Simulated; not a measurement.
Reaction (ligand exchange at a Ga–C bond): `C=[C](C)[GaH][OH]` + NH₃ → `[NH2][GaH][OH]` + propene

Computed with an electronic-structure code on PBE0-D4/def2-TZVP structures; ΔE is electronic, products minus reactants. CCSD(T)/CBS is the MP2 limit (def2-TZVPP, def2-QZVPP) plus CCSD(T) − MP2 in def2-TZVPP, frozen cores. This one scheme is used for every species. DFT in def2-TZVPP. For Ga outer-core shells are correlated without core-valence functions, which leaves a few kJ/mol of doubt a bond. Scalar relativity is left out up to krypton. Each species was taken in one conformer, which may not be the lowest.

`C=[C](C)[GaH][OH]`:

Cartesian coordinates in Å:
```
C 0.261 -0.044 1.798
C 0.026 0.162 0.501
C -0.401 1.495 -0.029
Ga 0.264 -1.356 -0.697
O -0.072 -0.989 -2.421
H 0.151 0.752 2.534
H 0.570 -1.011 2.186
H 0.308 1.868 -0.774
H -1.365 1.424 -0.542
H -0.487 2.238 0.770
H 0.702 -2.808 -0.310
H 0.043 -1.732 -3.015
```

NH₃:

```xyz
4

N    -0.026   -0.230   -0.161
H     0.576   -0.396    0.636
H     0.370    0.547   -0.676
H    -0.920    0.079    0.201
```

`[NH2][GaH][OH]`:

Z-matrix (Å, degrees):
```
N
Ga 1 1.813
H 1 1.005 2 123.2
H 1 1.005 2 124.9 3 180.0
O 2 1.789 1 117.7 3 -180.0
H 2 1.547 1 124.0 3 0.0
H 5 0.959 2 114.5 1 0.0
```

`C=CC`:

```xyz
9

C     1.044   -0.737   -0.535
C     0.030   -0.468    0.276
C    -0.780    0.782    0.249
H     1.359   -0.034   -1.300
H     1.595   -1.668   -0.465
H    -0.249   -1.205    1.027
H    -1.837    0.561    0.069
H    -0.728    1.304    1.210
H    -0.435    1.465   -0.531
```

Question: Is it downhill or uphill in electronic energy at CCSD(T)/CBS, and by how much? (An estimate is asked.)

Answer: the program gave: Downhill: ΔE = -43.2 kJ/mol.

Question: What do these levels give: r2SCANh, r2SCAN0, LC-ωPBE, RPA@PBE/def2-TZVPP, CCSD(T)/def2-SVP, CCSD/def2-TZVPP? (An estimate is asked.)

Answer: Computed: r2SCANh -46.0, r2SCAN0 -47.2, LC-ωPBE -50.6, RPA@PBE/def2-TZVPP -39.7, CCSD(T)/def2-SVP -50.6, CCSD/def2-TZVPP -45.9 kJ/mol.

Largest T1 diagnostic among the species: 0.014.

In def2-TZVPP, CCSD(T) changes the Hartree–Fock value by +16.3 kJ/mol (the triples alone add +3.0 kJ/mol) and MP2 changes it by +17.2 kJ/mol. The D4 term adds +7.5 kJ/mol with B3LYP and +4.3 kJ/mol with PBE0; it sums over pairs of atoms, weighted by their polarisabilities, and B3LYP, whose exchange is more repulsive, gets the larger term.

B3LYP here is the variant with VWN-RPA as its local correlation; programs differ in this.

Wall times of runs on species here (4 to 12 atoms): LC-wPBE/def2-TZVPP single point (2 runs), 0.75 to 2.2 s each on 2 to 4 threads; PBE0-D4/def2-TZVPP single point (4 runs), 0.46 to 2.5 s each on 2 to 4 threads; CCSD(T)/def2-QZVPP single point, 10 s on 2 threads; MP2/def2-QZVPP single point (3 runs), 7.5 to 35 s each on 2 to 4 threads; CCSD(T)/def2-TZVPP single point (4 runs), 1.6 s to 2.9 min each on 2 to 4 threads; PBE0-D4/def2-TZVP vibrational analysis (4 runs), 7.5 s to 2.5 min each on 2 to 4 threads. They ran on AMD EPYC 7R13 or Intel Xeon Platinum 8488C (where recorded). Some hosts were shared, so the times are rough. The program was a development build.
